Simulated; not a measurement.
The numbers below are computed, except where a source is named.
Ar+, 17 electrons, occupied as [Ne] 3s2 3p5. Level of theory: scalar-relativistic Kohn-Sham, PBE, spin-polarised, spherical densities, finite nucleus; open shells are filled with parallel spins first; Fermi nuclear charge, rms radius 3.4274 fm (a radial shooting solver on a logarithmic mesh with Libxc functionals).

Local quantities along the radius. ELF = 1/(1 + alpha^2) is the electron localisation function; alpha = (tau - tau_W)/tau_unif compares the Pauli kinetic energy density with that of the uniform gas (summed over spins); 4 pi r^2 rho is in e/bohr; s = |grad rho|/(2 (3 pi^2)^(1/3) rho^(4/3)) is the reduced gradient; -r V(r) is the screened charge that the Kohn-Sham potential of spin up presents (atomic units). tau is taken from the large components.

r (bohr)	ELF	alpha	4 pi r^2 rho	s	-r V(r)
0.006477	1.000	0.01342	1.674	0.4256	17.68
0.008234	1.000	0.01454	2.529	0.4286	17.58
0.01047	1.000	0.01616	3.756	0.4353	17.46
0.01331	1.000	0.01854	5.458	0.4463	17.30
0.01692	1.000	0.02213	7.716	0.4624	17.10
0.0215	0.999	0.02777	10.53	0.4849	16.86
0.02734	0.999	0.03712	13.77	0.5160	16.55
0.03475	0.997	0.05369	17.03	0.5581	16.17
0.04418	0.993	0.08567	19.67	0.6148	15.71
0.05616	0.977	0.1535	20.92	0.6885	15.16
0.0714	0.912	0.3105	20.26	0.7749	14.52
0.09076	0.683	0.6813	17.96	0.8410	13.77
0.1154	0.349	1.366	15.42	0.7878	12.91
0.1467	0.243	1.766	14.58	0.5396	11.94
0.1865	0.396	1.235	16.47	0.3195	10.93
0.237	0.685	0.6789	19.72	0.3121	9.864
0.3013	0.833	0.4471	21.07	0.4327	8.735
0.3831	0.855	0.4126	18.07	0.6276	7.606
0.487	0.710	0.6390	11.85	0.9034	6.519
0.6191	0.221	1.879	6.353	1.083	5.489
0.787	0.116	2.764	4.411	0.5391	4.494
1	0.555	0.8951	5.085	0.2643	3.830
1.272	0.856	0.4106	5.448	0.4647	3.123
1.617	0.865	0.3955	4.173	0.7709	2.502
2.055	0.763	0.5568	2.206	1.236	2.016
2.613	0.486	1.028	0.7937	2.088	1.669
3.322	0.142	2.462	0.1888	3.925	1.505
4.223	0.015	7.995	0.02718	8.749	1.354
5.368	0.001	38.75	0.002054	24.16	1.173

On this mesh the ELF has minima near r = 0.15, 0.70 bohr, which separate the shells, and maxima near 0.34 (0.86), 1.4 (0.87).

Time and hardware: the calculation behind this took 0.19 s on one thread (processor not recorded).
